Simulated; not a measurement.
# One elementary step

Start structure (CH3BF3, doublet), relaxed at PBE0-D4/def2-TZVP:

```csv
atom,x (Å),y (Å),z (Å)
H1,0.2892,-0.3022,1.2930
B2,0.8620,-0.4654,0.1919
C3,-0.6707,0.3659,-0.1795
F4,-1.7402,-0.3392,0.1200
F5,-0.5738,0.4721,-1.5024
F6,-0.7599,1.5690,0.3452
H7,1.7704,0.2729,-0.0252
H8,0.8230,-1.5731,-0.2429
```

The step: CH₃BF₃ ([BH3][C]([F])([F])[F]) → CHF₃ ([F][CH]([F])[F]) + BH₂; bonds formed: H1–C3; bonds broken: H1–B2, B2–C3. Basis: def2-TZVPP and def2-QZVPP; cores frozen in the correlated methods; orbitals are unrestricted. Extrapolation: Hartree–Fock as exp(−7.88 √X), correlation as X^−2.97. Energies below are by CCSD(T) at an estimated basis limit (MP2 extrapolated from triple and quadruple zeta, plus CCSD(T) − MP2 in triple zeta).

Problem. What are the electronic barrier and the energy of the step, from the start structure to the end structure? (To be estimated.)

Solution. Computed: Barrier 15.19 kcal/mol; step energy 0.30 kcal/mol (uphill); reverse barrier, their difference, 14.88 kcal/mol. Barrier and step energy count from the start structure, the reverse barrier from the end structure.

The saddle point: One imaginary mode of 702i cm⁻¹.
| pair | start (Å) | saddle (Å) | end (Å) |
| --- | --- | --- | --- |
| H1–C3 | 1.88 | 1.30 | 1.09 |
| H1–B2 | 1.25 | 1.32 | 2.87 |
| B2–C3 | 1.78 | 2.19 | 3.11 |

Zero-point energy (harmonic, PBE0-D4): ZPE is 25.89 kcal/mol at the start and 25.38 kcal/mol at the saddle, so the barrier goes from 15.19 to 14.67 kcal/mol.

T1 diagnostic: at most 0.016. ⟨S²⟩ of the unrestricted Hartree–Fock references: 0.75 to 0.77 (a pure state has 0.75).

Labels in which every atom is bracketed show which atoms are joined, not bond orders.

For scale, one of the runs: CCSD(T)/def2-TZVPP, 197 basis functions, launched by `dft run in.yaml --threads 8 --pin off --events-out ev --progress --plain --max-ram 19148MiB`. Hardware: 8 CPU threads of an Arm Neoverse V1, shared host. Wall time 3.2 min; peak host memory 7.3 GiB.
